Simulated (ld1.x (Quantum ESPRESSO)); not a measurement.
curium (Cm), TM: configuration errors across variants

* Element: Cm
* Generator: ld1.x (Quantum ESPRESSO) 7.5
* Type: norm-conserving Troullier–Martins (Kleinman–Bylander form)
* Functional: PBEsol
* Relativity: scalar-relativistic
* Frozen core: [Rn]
* Valence charge: 10
* Reference configuration: 5f7 6d1 7s1 7p1
* Partial waves: 7s (bound): rc 2.75 bohr; 7p (bound): rc 3.25 bohr; 6d (bound): rc 3.85 bohr; 5f (bound): rc 1.35 bohr
* Local potential: all-electron potential smoothed inside 3.05 bohr (lloc = -2)
* Core correction: Bessel-smoothed model core, default radius (core density twice the valence density)

All-electron excitation energies from the reference (eV): (1) 5f7 6d1 7s2 7p0 -3.592; (2) 5f7 6d1 7s1 7p0 3.586; (3) 5f7 6d1 7s0 7p0 16.392; (4) 5f6 6d2 7s2 7p0 2.688; (5) 5f8 6d0 7s1 7p0 -0.546; (6) 5f7 6d2 7s0 7p0 5.727; (7) 5f7 6d1 7s0 7p1 8.103.

3 further variants failed, have other tests or another functional or relativity, and are left out.

Errors AE − PS in meV (a dash: test not solved or not reliable):

| change | (1) | (2) | (3) | (4) | (5) | (6) | (7) | bound ghosts |
| --- | --- | --- | --- | --- | --- | --- | --- | --- |
| base | -3.4 | -3.8 | -37 | -499 | -588 | -34 | +3.1 | none |
| wave 7p (bound): rc 3.25 bohr becomes 7p (bound): rc 4.38 bohr | -6.9 | -5.5 | -33 | -467 | -623 | -44 | -6.5 | none |
| wave 6d (bound): rc 3.85 bohr becomes 6d (bound): rc 4.90 bohr | -6.0 | -3.4 | -52 | -629 | -704 | +3.7 | -1.7 | none |
| wave 5f (bound): rc 1.35 bohr becomes 5f (bound): rc 0.94 bohr | -3.4 | -3.8 | -37 | -506 | -601 | -34 | +3.1 | none |

Task: Give the same row for: all radii but the core radius scaled by about 1.26 (s 3.48, p 4.12, d 4.86, f 1.70 bohr); local potential all-electron potential smoothed inside 3.86 bohr (lloc = -2).

Result: -12, -5.6, -53, -719, -840, -7.7, -17; bound ghosts: none.

Run times: 5 timed runs behind this took 3 to 4.4 s of wall time each (median 3.1 s), on one thread (processor not recorded).
